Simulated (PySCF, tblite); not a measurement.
Isomers of C5H3F4O (doublet state). Method: GFN2-xTB as coded in tblite; computed harmonic values from a numerical Hessian at the method's own geometry, unscaled. Against measured fundamentals such values can be off by several per cent, at times by over 20. One conformer each. Open shells enter through the occupations alone, without spin polarisation, and single modes of such species can be off by tens of per cent.

Electronic energies: B3LYP/pcH-1 single points on the GFN2-xTB geometries (PySCF, gas phase).

| SMILES | electronic energy, lowest = 0 (kcal/mol) |
| --- | --- |
| [H]/[C]=C/O/C(F)=C/C(F)(F)F | 3.7 |
| C=CO/C(F)=[C]\C(F)(F)F | 5.3 |
| FC1=[C]OC[C@H]1C(F)(F)F | 0.0 |

Problem. How do GFN2-xTB zero-point energies change the relative energies?

Solution. 
```csv
SMILES,ZPE (kcal/mol),of it from modes above 1550 cm⁻¹,electronic (kcal/mol),"with ZPE, lowest = 0 (kcal/mol)",lowest mode (cm⁻¹),rings
FC1=[C]OC[C@H]1C(F)(F)F,45.8,12.7,0.0,0.0,43,1
[H]/[C]=C/O/C(F)=C/C(F)(F)F,43.0,18.1,3.7,0.9,20,0
C=CO/C(F)=[C]\C(F)(F)F,43.9,18.2,5.3,3.4,9i,0
```

The zero-point energies span 2.8 kcal/mol, from `[H]/[C]=C/O/C(F)=C/C(F)(F)F` to `FC1=[C]OC[C@H]1C(F)(F)F`. Slightly imaginary modes are left out of the zero-point energy: `C=CO/C(F)=[C]\C(F)(F)F` 9.1i cm⁻¹. The order is unchanged.

Problem. And how do the electronic energies of GFN2-xTB itself compare?

Solution. `FC1=[C]OC[C@H]1C(F)(F)F` 0.0; `[H]/[C]=C/O/C(F)=C/C(F)(F)F` 17.6; `C=CO/C(F)=[C]\C(F)(F)F` 19.2 kcal/mol, lowest = 0. Against the energies above, taken from the same isomer `FC1=[C]OC[C@H]1C(F)(F)F`, the largest difference is 13.9 kcal/mol.

Wall time of the runs with 13 atoms in the input: PySCF (3 runs), 81 to 98 s each. They ran on one thread of Arm Neoverse V1 or Arm Neoverse V2. The times give a sense of scale. The hosts were shared with other jobs, which can slow a run.
